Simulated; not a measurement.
Candidate structures and what became of them. CH6F2Si2, drawn as C[SiH2][SiH](F)F. Multiplicity 1 throughout.

Start A:

```xyz
11

C     -0.4925     0.3113     1.5865
Si     0.7228    -0.3286     0.3231
Si    -0.0958     0.0110    -1.7263
F      1.0007    -0.5664    -2.8696
F     -1.5600    -0.8094    -1.8870
H     -1.4562    -0.2270     1.4775
H     -0.6545     1.3970     1.4264
H     -0.0881     0.1438     2.6059
H      0.9363    -1.7680     0.5333
H      1.9998     0.3861     0.4654
H     -0.3125     1.4502    -1.9351
```
Charge 0, spin multiplicity 1.

Method: PBE0/def2-TZVP, restricted as run.

```tsv
	start	first stationary point	final structure	point group; torsions C1-Si2-Si3-F4, H6-C1-Si2-Si3 (°)	ΔE (kcal/mol)
A	torsions set: C1-Si2-Si3-F4 = 180 deg, H6-C1-Si2-Si3 = 60 deg	minimum	same bonds	C1; -175, 60	0.3
B	torsions set: C1-Si2-Si3-F4 = 60 deg, H6-C1-Si2-Si3 = 0 deg	minimum	same bonds	C1; 58, -60	0.3
C	torsions set: C1-Si2-Si3-F4 = 0 deg, H6-C1-Si2-Si3 = 60 deg	minimum	same bonds	Cs; -58, 60	0.0
D	torsions set: C1-Si2-Si3-F4 = 60 deg, H6-C1-Si2-Si3 = 180 deg	minimum	same bonds	C1; 58, -180	0.3
E	force-field geometry of the drawing	minimum	same bonds	Cs; -58, 180	0.0
```

ΔE is the electronic energy of the final structure above the lowest one found. Bonds are judged by distance (1.2 times the sum of covalent radii, 1.32 for bridging hydrogen, 1.5 where pieces are held stiffly; atoms across a flat four-ring of two O, N, S or halogen bridges, and doubly bridged s-block atoms, are not joined). These are local relaxations, not a global search.
